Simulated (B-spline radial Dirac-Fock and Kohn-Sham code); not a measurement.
Relativistic shifts of the levels of At²⁰⁺

System: the At²⁰⁺ ion in the configuration [Kr] 4d10 4f14 5s2 5p3.

Both columns are ΔSCF binding energies of the configuration average from a B-spline atomic structure program: non-relativistic Hartree-Fock with a point nucleus, and Dirac-Fock with a finite nucleus and the Coulomb interaction alone, averaged over the two j levels with weights 2j+1.

```csv
shell,Hartree-Fock (eV),Dirac-Fock (eV),shift (eV),shift (%)
1s,86181.2,96772.9,+10591.74,+12.29
2s,15168.2,18050.9,+2882.70,+19.00
2p,14622.5,15607.0,+984.58,+6.73
3s,4078.2,4812.9,+734.69,+18.02
3p,3816.7,4098.9,+282.15,+7.39
3d,3334.6,3314.1,-20.47,-0.61
4s,1317.9,1513.9,+196.06,+14.88
4d,981.6,976.9,-4.79,-0.49
4f,684.2,663.5,-20.71,-3.03
5s,560.1,613.6,+53.52,+9.56
5p,514.4,533.8,+19.38,+3.77
```

Relativity binds 1s, 2s, 2p, 3s, 3p, 4s, 5s, 5p more strongly, among those listed most of all 2s in relative terms, and 3d, 4d, 4f more weakly, because the contracted s and p shells screen the nucleus better.

Values without a named source are computed, but for edge energies of neutral atoms, which are taken from tables.
